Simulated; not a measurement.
Reactions of `[InH2][I]`.

Computed with an electronic-structure code on PBE0-D4/def2-TZVP structures; ΔE is electronic, products minus reactants. CCSD(T)/CBS is the MP2 limit (def2-TZVPP, def2-QZVPP) plus CCSD(T) − MP2 in def2-TZVPP, frozen cores. This one scheme is used for every species. DFT in def2-TZVPP. Elements past krypton have def2 core potentials. For As, Br, I, In, Se outer-core shells are correlated without core-valence functions, which leaves a few kJ/mol of doubt a bond. Scalar relativity is left out up to krypton. Each species was taken in one conformer, which may not be the lowest.

```csv
reaction,PBE-D4 (kcal/mol),PBE0-D4 (kcal/mol),HF/CBS(def2) (kcal/mol)
`[InH2][I]` + `[OH][In]([F])[CH2]F` → `F[CH2][InH][I]` + `[OH][InH][F]`,-0.6,-0.8,-0.7
`[InH2][I]` + `CCO` → `CC[O][InH2]` + HI,28.3,31.4,35.9
`[InH2][I]` + `B[SiH2]CBr` → `B[SiH2][InH2]` + `BrCI`,28.3,33.9,57.4
`[InH2][I]` + `OCB[SiH3]` → `[SiH3]B[CH2][InH2]` + `OI`,34.4,39.7,58.7
`[InH2][I]` + CH₃OH → `C[O][InH2]` + HI,27.5,30.7,34.4
`[InH2][I]` + `C[Se]B(Cl)Cl` → `C[Se][InH2]` + `ClB(Cl)I`,14.3,15.5,18.3
`[InH2][I]` + `OCCCO` → `O[CH2][InH][I]` + `CCO`,-4.1,-1.8,4.1
`[InH2][I]` + `C=C[SiH3]` → `C=[C]([SiH3])[InH2]` + HI,38.6,40.3,46.4
`[InH2][I]` + CH₃SH → `C[S][InH2]` + HI,13.7,15.4,20.7
`[InH2][I]` + `[AsH2][SiH]1CO1` → `[AsH2][InH2]` + `I[SiH]1CO1`,6.3,6.7,8.4
```

(1) Give the CCSD(T)/CBS values in the same order. (An estimate is asked.)

Largest T1 diagnostic: 0.017, for `[OH][InH][F]`.

## Answers

(1) Computed: -1.3, 29.4, 36.3, 36.1, 29.2, 15.5, -2.3, 39.8, 15.7, 6.4 kcal/mol.

Wall-clock times of runs on species here (2 to 13 atoms): PBE-D4/def2-TZVPP single point (27 runs), 0.4 to 10 s each; PBE0-D4/def2-TZVP vibrational analysis (23 runs), 3.6 s to 7.5 min each. They ran on 2 to 4 threads of various AMD EPYC, Arm Neoverse and Intel Xeon processors (where recorded). Some hosts were shared, and the program was a development build.
